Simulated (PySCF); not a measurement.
**A survey of ³¹P NMR shifts**

- GIAO PBE0/pcSseg-1 shieldings
- GFN2-xTB geometry
- run in PySCF 2.14
- non-relativistic Hamiltonian, one computed conformer, averaged over atoms made equivalent by symmetry, fast rotation or ring inversion, no solvent

Shieldings were converted by a linear fit to measured shifts: ³¹P (scatter 18.1 ppm rms vs H3PO4, solution or neat liquid). Occasional misses reach two or three times the rms, and more in compound classes unlike the fitted ones.

Question: Give the ³¹P shifts of `Cc1c(F)[pH]c2ccccc12`, `C=PP(C)C`, `C=C[Si@H]1CC[P@H](=O)CC1`, `O=C1CCP(C[SiH3])CC1`, `C/C=P\CP`.

Answer: 
| compound | environment | δ (ppm) |
| --- | --- | --- |
| Cc1c(F)[pH]c2ccccc12 | ring phosphorus | -80.2 |
| [CH2:1]=[P:2][P:3]([CH3:4])[CH3:5] | P2: phosphorus bonded to C, P | 320.7 |
| [CH2:1]=[P:2][P:3]([CH3:4])[CH3:5] | P3: phosphorus bonded to 2 C, P | -33.2 |
| C=C[Si@H]1CC[P@H](=O)CC1 | phosphorus bonded to 2 C, O, H, in a 6-membered ring | 12.4 |
| O=C1CCP(C[SiH3])CC1 | phosphorus bonded to 3 C, in a 6-membered ring | -48.5 |
| [CH3:1]/[CH:2]=[P:3]\[CH2:4][PH2:5] | P3: phosphorus bonded to 2 C | 248.3 |
| [CH3:1]/[CH:2]=[P:3]\[CH2:4][PH2:5] | P5: phosphorus bonded to C, 2 H | -132.5 |

Question: Match the shifts 130.5, 11.2, -34.8, -75.0, -105.9 ppm to `CCC[P@]1(=O)C(C)=C1[SiH3]`, `Cp1c(F)cc2ccccc21`, `C[SiH2]P1CCC(=O)CC1`, `C=C[P@](=O)(C[SiH3])C1CC1`, `C=C/P=C(\F)c1ccccc1`.

Answer: 130.5: C=C/P=C(\F)c1ccccc1 (phosphorus bonded to 2 C); 11.2: C=C[P@](=O)(C[SiH3])C1CC1 (phosphorus bonded to 3 C, O); -34.8: Cp1c(F)cc2ccccc21 (ring phosphorus); -75.0: CCC[P@]1(=O)C(C)=C1[SiH3] (phosphorus bonded to 3 C, O, in a 3-membered ring); -105.9: C[SiH2]P1CCC(=O)CC1 (phosphorus bonded to 2 C, Si, in a 6-membered ring).

Run times: 10 timed runs behind this (PBE0/pcSseg-1 NMR shielding; inputs of 13 to 22 atoms) took 11 s to 2.9 min of wall time each (median 60 s), on one thread of various Arm Neoverse processors (where recorded). Some hosts were shared with other jobs.
